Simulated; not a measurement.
Reaction (substitution at a C–Si bond): `C[Si@@H]1S[Si@@H]1N` + `[GaH2][SeH]` → `C[Se][GaH2]` + `N[SiH]1[SiH2]S1`

Program: an electronic-structure code. Geometries: PBE0-D4/def2-TZVP. ΔE: electronic, gas phase. CCSD(T)/CBS adds triple-zeta CCSD(T) − MP2 to the extrapolated MP2 energy (def2 sets, frozen cores). DFT in def2-TZVPP. B3LYP here is the variant with VWN-RPA as its local correlation; programs differ in this. For Ga, Se outer-core shells are correlated without core-valence functions, which leaves a few kJ/mol of doubt a bond. Scalar relativity is left out up to krypton. Each species was taken in one conformer, which may not be the lowest.

Question: Is it downhill or uphill in electronic energy at CCSD(T)/CBS, and by how much? (Estimate.)

Answer: Computed: Uphill: ΔE = +0.56 eV.

Question: What do these levels give: PBE-D4, r2SCAN-D4, ωB97X-V, B2PLYP, r2SCAN, B3LYP, MP2/def2-TZVPP, SCS-MP2/def2-TZVPP, CCSD/def2-TZVPP, CCSD(T)/def2-TZVPP, SCS-MP2/def2-QZVPP, HF/CBS(def2)? (An estimate is asked.)

Answer: the program gave: PBE-D4 0.55, r2SCAN-D4 0.59, ωB97X-V 0.57, B2PLYP 0.55, r2SCAN 0.59, B3LYP 0.55, MP2/def2-TZVPP 0.56, SCS-MP2/def2-TZVPP 0.54, CCSD/def2-TZVPP 0.56, CCSD(T)/def2-TZVPP 0.55, SCS-MP2/def2-QZVPP 0.54, HF/CBS(def2) 0.57 eV.

Largest T1 diagnostic among the species: 0.013.

Wall times of runs on species here (5 to 12 atoms): PBE-D4/def2-TZVPP single point (4 runs), 1.6 to 3.2 s each; PBE0-D4/def2-TZVP vibrational analysis (3 runs), 51 s to 2.4 min each. They ran on 2 to 4 threads of Arm Neoverse V1 or Arm Neoverse V2 (where recorded). Some hosts were shared, and the program was a development build.
